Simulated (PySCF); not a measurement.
Computed structure and properties of [Ra(H2O)3]2+

System: [Ra(H2O)3]2+ (singlet); start: displaced along the imaginary mode (D3). Method: PySCF 2.14.0, RKS TPSS, Ra CRENBL with ECP78, O def2-SVP, H def2-SVP; non-relativistic Hamiltonian with scalar-relativistic core potentials where named; density fitting; no spin-orbit coupling.

Input of the relaxation:

```python
mol = gto.M(atom='''
Ra    -0.00000     0.00000     0.00000
O      2.75421    -0.00002    -0.00000
H      3.36595    -0.25003     0.76650
H      3.36595     0.24997    -0.76650
O     -1.37708     2.38523     0.00000
H     -1.46644     3.04001     0.76650
H     -1.89946     2.79002    -0.76650
O     -1.37713    -2.38520     0.00000
H     -1.89951    -2.78998     0.76650
H     -1.46650    -3.03999    -0.76650''',
    basis={'Ra': 'CRENBL', 'O': 'def2-SVP', 'H': 'def2-SVP'},
    ecp={'Ra': 'CRENBL'},
    charge=2, spin=0)
mf = dft.RKS(mol, xc='TPSS')
mf.grids.atom_grid = (50, 194)
mf = mf.density_fit()  # fitting sets: Ra AutoAux, O def2-universal-JKFIT, H def2-universal-JKFIT
mf.conv_tol = 1e-08; mf.max_cycle = 55
mf.kernel(dm0)  # dm0: converged density of the start geometry
# quasi-Newton relaxation in Cartesian coordinates to a largest gradient under 0.00045 Eh/bohr, steps kept in the point group
```

Run from Python with OMP_NUM_THREADS=2; the lines above give its settings. Where DIIS fails, smearing, a level shift and second-order steps follow.
It took 2.9 min on 2 threads of Arm Neoverse V1, with other jobs on the host, from the converged density of the start.

Course of the relaxation:

```tsv
step	energy above end (eV)	largest force component within the symmetry (eV/Å)
0	0.1775	1.219
1	0.0231	0.170
2	0.0203	0.023
3	0.0198	0.026
4	0.0181	0.098
5	0.0168	0.112
6	0.0139	0.086
7	0.0124	0.052
20	0.0005	0.016
21	0.0004	0.025
22	0.0004	0.029
23	0.0003	0.015
24	0.0001	0.009
25	0.0000	0.013
```
(The steps between are left out.)

Relaxed geometry (D3):

```xyz
10

Ra    0.0000    0.0000    0.0000
O     2.7430    0.0000    0.0000
H     3.3537   -0.6781    0.3600
H     3.3537    0.6781   -0.3600
O    -1.3715    2.3755    0.0000
H    -1.0896    3.2434    0.3600
H    -2.2641    2.5654   -0.3600
O    -1.3715   -2.3755    0.0000
H    -2.2641   -2.5653    0.3600
H    -1.0896   -3.2434   -0.3600
```

```json
{"contact": "Ra1–O2 (H2O)", "Å": "2.743"}
{"contact": "Ra1–O5 (H2O)", "Å": "2.743"}
{"contact": "Ra1–O8 (H2O)", "Å": "2.743"}
```

On the finer grid (75, 302):

| Property | Result |
| --- | --- |
| HOMO | -16.05 eV |
| LUMO | -9.47 eV |
| Dipole about the centre of mass | 0.00 D |
| Set of Mulliken populations of Ra1 outside the core potential | s 2.07, p 6.10, d 0.30 |
| D3(BJ) dispersion energy (not in the energies) | -0.157 eV |

```tsv
atom	Mulliken (e)	Löwdin (e)	spin (e)
Ra1	1.53	1.38	0.00
O2	-0.35	-0.09	0.00
H3	0.25	0.15	0.00
H4	0.25	0.15	0.00
O5	-0.35	-0.09	0.00
H6	0.25	0.15	0.00
H7	0.25	0.15	0.00
O8	-0.35	-0.09	0.00
H9	0.25	0.15	0.00
H10	0.25	0.15	0.00
```

No frequency check is given for this geometry.

Taking off one H2O (charge 0, singlet; the rest: singlet) in vacuum, both parts rigid, costs 1.61 eV; the small basis without counterpoise inflates it. Parting with an electron moved from the ligand to the metal can be far cheaper, even downhill.

Rigid scan of H2O along the line from its metal:

(distance to O2 (Å), energy (eV)): (2.44, 0.267), (2.54, 0.102), (2.64, 0.022), (2.74, 0.000), (2.84, 0.015), (2.94, 0.055), (3.14, 0.174)

One start shape was tried, so this needn't be the lowest isomer.
